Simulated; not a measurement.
Consider the substitution at a C–C bond: `CCC#CCCC` + H₂S → `CCS` + `C#CCCC`.

Gas-phase electronic energies from the program, PBE0-D4/def2-TZVP geometries. CCSD(T)/CBS adds triple-zeta CCSD(T) − MP2 to the extrapolated MP2 energy (def2 sets, frozen cores). This one scheme is used for every species. DFT in def2-TZVPP. B3LYP here is the variant with VWN-RPA as its local correlation; programs differ in this. One conformer a species, not always the lowest.

```json
{"level": "PBE-D4", "ΔE (kcal/mol)": "7.4", "difference from CCSD(T)/CBS": "0.9"}
{"level": "r2SCAN-D4", "ΔE (kcal/mol)": "7.3", "difference from CCSD(T)/CBS": "0.8"}
{"level": "ωB97X-V", "ΔE (kcal/mol)": "7.0", "difference from CCSD(T)/CBS": "0.5"}
{"level": "r2SCAN", "ΔE (kcal/mol)": "7.0", "difference from CCSD(T)/CBS": "0.5"}
{"level": "B3LYP", "ΔE (kcal/mol)": "6.7", "difference from CCSD(T)/CBS": "0.2"}
{"level": "BHLYP", "ΔE (kcal/mol)": "7.1", "difference from CCSD(T)/CBS": "0.6"}
{"level": "HF/def2-SVP", "ΔE (kcal/mol)": "9.5", "difference from CCSD(T)/CBS": "3.0"}
{"level": "CCSD(T)/def2-SVP", "ΔE (kcal/mol)": "9.6", "difference from CCSD(T)/CBS": "3.1"}
{"level": "MP2/def2-TZVPP", "ΔE (kcal/mol)": "7.6", "difference from CCSD(T)/CBS": "1.1"}
{"level": "HF/def2-QZVPP", "ΔE (kcal/mol)": "6.8", "difference from CCSD(T)/CBS": "0.3"}
{"level": "CCSD(T)/CBS", "ΔE (kcal/mol)": "6.5", "difference from CCSD(T)/CBS": "0"}
```

Largest T1 diagnostic among the species: 0.010.

From BLYP to BHLYP (50 % exact exchange), in def2-TZVPP and without D4, ΔE moves by +0.8 kcal/mol. At CCSD(T), def2-SVP lies +3.1 kcal/mol from the extrapolated value and def2-TZVPP +0.7 kcal/mol. Leaving LDA and LC-ωPBE aside and taking each functional with its dispersion term where it has one, the values, not all of them listed here, spread over 1.0 kcal/mol, from B2PLYP to B97M-V. LDA lies +1.7 kcal/mol from PBE without D4.

CCSD(T)/CBS has its own doubt, a few kJ/mol and more with outer-core shells, so smaller differences from it don't rank the levels.

Wall times of runs on species here (3 to 19 atoms): PBE0-D4/def2-TZVPP single point (4 runs), 0.25 to 4.6 s each on 2 to 4 threads, plus one NVIDIA H100 GPU for one of the runs; CCSD(T)/def2-SVP single point (4 runs), 0.15 to 6 s each on 2 to 4 threads, plus one NVIDIA H100 GPU for one of the runs; CCSD(T)/def2-QZVPP single point, 8 s on 2 threads; PBE0-D4/def2-TZVP vibrational analysis (3 runs), 2.9 s to 2.6 min each on 2 to 4 threads. They ran on various AMD EPYC, Arm Neoverse and Intel Xeon processors (where recorded). Some hosts and some GPUs were shared, so the times are rough. The program was a development build.
